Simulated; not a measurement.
Dispersion coefficients C6 (hartree bohr^6) between ground-configuration atoms and ions, from the Casimir-Polder integral (3/pi) of alpha_A(iw) alpha_B(iw). All-electron calculation, scalar-relativistic Kohn-Sham, LB94 model potential, spin-polarised, spherical densities, finite nucleus; open shells are filled with parallel spins first (spin-orbit coupling, left out, can overturn this in heavy ions); Fermi nuclear charge, rms radius of each element as measured or else 0.836 A^(1/3) + 0.57 fm. Program: a radial shooting solver on a logarithmic mesh with Libxc functionals. Response by self-consistent Sternheimer equations with the Hartree and adiabatic LDA kernel, the relativistic mass of each level held fixed and spin-orbit coupling left out. For heavy and open-shell atoms this level of theory can miss by tens of per cent.

C6,Cm,B+,W,Li,Pd2+,Hs
Cm,1320,,,,,
B+,191.6,28.81,,,,
W,899.5,133.6,623.6,,,
Li,1089,143.4,690.8,1188,,
Pd2+,170.3,26.64,125.1,99.35,34.43,
Hs,750.5,114.3,531.8,525.3,118.2,469.1

Static polarisabilities (bohr^3): Cm ([Rn] 5f7 6d1 7s2) 93.92, B+ ([He] 2s2) 10.92, W ([Xe] 4f14 5d4 6s2) 54.81, Li ([He] 2s1) 149.9, Pd2+ ([Kr] 4d8) 6.515, Hs ([Rn] 5f14 6d6 7s2) 38.68. The combination rule 2 Ca Cb / ((alpha_b/alpha_a) Ca + (alpha_a/alpha_b) Cb) gives 154.6 for Pd2+-Cm, against 170.3 from the integral.

Run times: 6 timed runs behind this took 0.18 to 2.9 s of wall time each (median 1.6 s), on one thread (processor not recorded).
